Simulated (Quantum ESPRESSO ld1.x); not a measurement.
Values are calculated unless marked as measured or tabulated.
Q: The aim is the americium ion Am3+ in [Rn] 5f6. This ld1.x (Quantum ESPRESSO 7.5) run was made with `OMP_NUM_THREADS=1 ld1.x < ld1.in > ld1.out`. Can the result be used? Name any fault.

```
 &input
    zed=95.0,
    iswitch=1,
    rel=1,
    dft='BLYP',
    config='[Rn] 5f6 1s1',
    prefix='ld1',
    max_out_wfc=37,
    file_charge='ld1.rho',
 /
```

Output (excerpt):

```
     Program LD1 v.7.5 starts

 %%%%%%%%%%%%%%%%%%%%%%%%%%%%%%%%%%%%%%%%%%%%%%%%%%%%%%%%%%%%%%%%%%%%%%%%%%%%%%
     Error in routine el_config (17):
     wavefunction 1S found too many times
 %%%%%%%%%%%%%%%%%%%%%%%%%%%%%%%%%%%%%%%%%%%%%%%%%%%%%%%%%%%%%%%%%%%%%%%%%%%%%%

     stopping ...
```

A: No (refused). The line at issue: config='[Rn] 5f6 1s1'. The program stops in el_config with "wavefunction 1S found too many times": the bracketed core already holds 1s. The sound input gives -30390.245 hartree.
